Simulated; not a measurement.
The californium ion Cf+, 97 electrons, occupied as [Rn] 5f10 7s1.

All-electron calculation, scalar-relativistic Kohn-Sham, PBE, spin-unpolarised, spherical densities, point nucleus. Program: a radial shooting solver on a logarithmic mesh with Libxc functionals.

Energy parts (hartree):
| part | energy |
|---|---|
| total | -32945.5045 |
| kinetic | 40018.9304 |
| electron-nucleus | -84556.7177 |
| Hartree | 12122.4206 |
| exchange-correlation | -530.1379 |

Orbitals (lengths in bohr, moments of r in powers of bohr; <r^-3> diverges for s and p1/2; r(max) is where P^2 peaks; r(90%) holds 90 % of the orbital's charge):
| orbital | occ. | eigenvalue (hartree) | r(90%) | <r^-3> | r(max) |
|---|---|---|---|---|---|
| 1s | 2 | -4992.135 | 0.0231 | - | 0.007183 |
| 2s | 2 | -956.8681 | 0.0814 | - | 0.04361 |
| 2p | 6 | -774.4023 | 0.0809 | 62540 | 0.03807 |
| 3s | 2 | -246.5463 | 0.197 | - | 0.1240 |
| 3p | 6 | -196.6982 | 0.210 | 15560 | 0.1286 |
| 3d | 10 | -157.9692 | 0.198 | 1622 | 0.1055 |
| 4s | 2 | -65.23867 | 0.412 | - | 0.2754 |
| 4p | 6 | -49.02060 | 0.453 | 4230 | 0.2978 |
| 4d | 10 | -34.27437 | 0.479 | 407.1 | 0.3003 |
| 4f | 14 | -19.17189 | 0.485 | 93.35 | 0.2577 |
| 5s | 2 | -15.03309 | 0.829 | - | 0.5629 |
| 5p | 6 | -9.87793 | 0.947 | 1072 | 0.6296 |
| 5d | 10 | -4.88927 | 1.12 | 86.05 | 0.7037 |
| 6s | 2 | -2.31405 | 1.85 | - | 1.186 |
| 6p | 6 | -1.13187 | 2.41 | 157.9 | 1.445 |
| 5f | 10 | -0.39277 | 1.94 | 9.617 | 0.8709 |
| 7s | 1 | -0.34369 | 5.20 | - | 3.104 |

The highest occupied level is 7s at -9.352 eV. For comparison, the ionisation energy in NIST's Atomic Spectra Database is 12.0 eV (semi-empirical). In exact Kohn-Sham theory the highest level is minus the ionisation energy, but local and semilocal functionals leave it too shallow, through self-interaction and a potential that decays too fast; potentials with the right tail come closer. The density falls to 0.001 e/bohr^3 at r = 4.41 bohr.

Beside tabulated values, note that spin-unpolarised runs miss the spin-polarisation part of the exchange energy of open shells, and scalar-relativistic runs lack spin-orbit coupling.

The run behind this needed 0.27 s of wall time on one thread (processor not recorded).
